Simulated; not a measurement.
Isolated molecules relaxed with PBE0-D4/def2-TZVP; ΔE leaves out vibrations. CCSD(T)/CBS adds triple-zeta CCSD(T) − MP2 to the extrapolated MP2 energy (def2 sets, frozen cores). This one scheme is used for every species. Functionals use def2-TZVPP. For Ge outer-core shells are correlated without core-valence functions, which leaves a few kJ/mol of doubt a bond. Scalar relativity is left out up to krypton. One conformer a species, not always the lowest.

Reaction (substitution at a C–N bond): `CC(N)=S` + `[OH][GeH3]` → `CC(=S)[O][GeH3]` + NH₃

`CC(N)=S`:

Cartesian coordinates in Å:
```
C -0.010 1.015 -0.426
C -0.485 -0.293 0.132
N 0.496 -1.148 0.451
S -2.072 -0.651 0.358
H -0.850 1.587 -0.807
H 0.481 1.594 0.363
H 0.719 0.858 -1.227
H 0.255 -2.040 0.848
H 1.465 -0.921 0.308
```

`[OH][GeH3]`:

Cartesian coordinates in Å:
```
O 0.760 1.052 0.445
Ge -0.369 -0.234 -0.054
H 1.659 0.890 0.149
H -1.721 0.210 0.509
H 0.075 -1.584 0.543
H -0.404 -0.335 -1.592
```

`CC(=S)[O][GeH3]`:

```xyz
11

C    -0.003   -1.416    0.051
C     0.519   -0.465    1.083
S     1.190   -0.946    2.484
O     0.409    0.827    0.801
Ge   -0.302    1.586   -0.684
H    -1.069   -1.236   -0.127
H     0.521   -1.269   -0.900
H     0.132   -2.444    0.374
H    -0.126    3.074   -0.393
H    -1.775    1.170   -0.787
H     0.505    1.119   -1.903
```

NH₃:

Cartesian coordinates in Å:
```
N -0.233 -0.134 0.085
H -0.421 0.832 -0.151
H 0.483 -0.131 0.802
H 0.171 -0.568 -0.736
```

CCSD(T)/CBS gives +36.5 kJ/mol.

(1) Another level gave +45.9 kJ/mol. Which?
A. r2SCAN0/def2-TZVPP
B. RPA@PBE/def2-TZVPP
C. CAM-B3LYP-D4/def2-TZVPP
D. B97M-V/def2-TZVPP

Largest T1 diagnostic among the species: 0.016.

Answers

(1) A. r2SCAN0 45.9, B97M-V 37.5, CAM-B3LYP-D4 41.7, RPA@PBE/def2-TZVPP 33.4 kJ/mol.

Leaving LDA and LC-ωPBE aside and taking each functional with its dispersion term where it has one, the values, not all of them listed here, spread over 9.7 kJ/mol, from BLYP-D4 to PBE-QIDH. From BLYP to BHLYP (50 % exact exchange), in def2-TZVPP and without D4, ΔE moves by +5.9 kJ/mol.

CCSD(T)/CBS has its own doubt, a few kJ/mol and more with outer-core shells, so smaller differences from it don't rank the levels.

Wall times of runs on species here (4 to 11 atoms): BLYP-D4/def2-TZVPP single point (4 runs), 0.35 to 2.7 s each; LC-wPBE/def2-TZVPP single point (4 runs), 0.4 to 3.9 s each; CAM-B3LYP-D4/def2-TZVPP single point (4 runs), 0.5 to 5.5 s each; B97M-V/def2-TZVPP single point (4 runs), 1.1 to 14 s each; CCSD(T)/def2-TZVPP single point (4 runs), 1.6 s to 7.3 min each; PBE0-D4/def2-TZVP relaxation (4 runs), 2.2 s to 2.3 min each. They ran on 2 to 4 threads of various AMD EPYC, Arm Neoverse and Intel Xeon processors (where recorded). Some hosts were shared with other jobs. The program was a development build.
